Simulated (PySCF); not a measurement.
## Unknown compound

The spectra below were simulated for a compound C$_{6}$H$_{14}$OSi.

¹H NMR (300 MHz, computed): δ 6.59 (m, 1H), 4.90 (m, 1H), 4.73 (s, 2H), 4.53 (m, 1H), 1.07 (s, 9H).

¹³C{¹H} NMR (computed): δ 152.9, 100.7, 27.3, 21.4.

- GFN2-xTB geometry
- σ from GIAO-PBE0/pcSseg-1
- code: PySCF 2.14
- no relativistic terms, no solvent, one conformer, fast rotation and ring inversion assumed for equivalent nuclei

Chemical shifts δ = σref − σ; ¹H (σref 31.72), ¹³C (σref 186.93) vs TMS, all at this level.

Which of these isomers gave the spectra?
A. C=C(C)O[Si](C)(C)C
B. C=CO[SiH2]C(C)(C)C
C. CC(C)OC1C[SiH2]C1
D. CC(=O)[SiH2]C(C)(C)C

Answers

B. 

1. The formula gives 1 degree of unsaturation (no ring in the answer).
2. 4 carbon signals for 6 carbons: some carbons are equivalent by symmetry or fast rotation.
3. Carbon types of the structure: 1 × C, 1 × CH, 1 × CH2, 3 × CH3, leaving 2 H on heteroatoms.
4. δC 152.9: alkene carbon bearing oxygen; an sp2 carbon further deshielded by the attached heteroatom.
5. δC 100.7: β carbon of an enol-ether or enamine type C=C; the O or N lone pair pushes π density onto this β carbon and shields it.
6. δC 27.3: methyl carbon; saturated and bonded to C and H only.
7. δH 6.59: hydrogen on an alkene carbon bearing oxygen; olefinic region.
8. δH 4.90, 4.53: hydrogen on a β carbon of an enol-ether or enamine type C=C; lone-pair donation from O or N shields it, upfield of ordinary alkene protons.

The others: CC(C)OC1C[SiH2]C1 would give 7 signals for carbon-bound and other non-exchanging H, not 5; C=C(C)O[Si](C)(C)C would give 4 signals for carbon-bound and other non-exchanging H, not 5; CC(=O)[SiH2]C(C)(C)C would give 3 signals for carbon-bound and other non-exchanging H, not 5.

Shifts are as computed. Against solution values, carbons near 30 ppm lie about +3 ppm off and those near 130 ppm about +5 ppm. Of 1211 compounds with measured shifts, 218 miss one by over three times the rms of a fit or turn the order of signals round; such compounds aren't used in these exercises. No couplings were computed; multiplicities are counted from neighbouring protons, with m where these are inequivalent, close in shift, in a saturated or five-membered ring or joined by F or P, and br s for small geminal =CH2 splittings.

Cost: 4 timed runs behind this (PBE0/pcSseg-1 NMR shielding; inputs of 22 atoms) needed 33 s to 2.7 min of wall time each, on one thread of Intel Xeon at 2.5 GHz (where recorded). Some hosts were shared with other jobs.
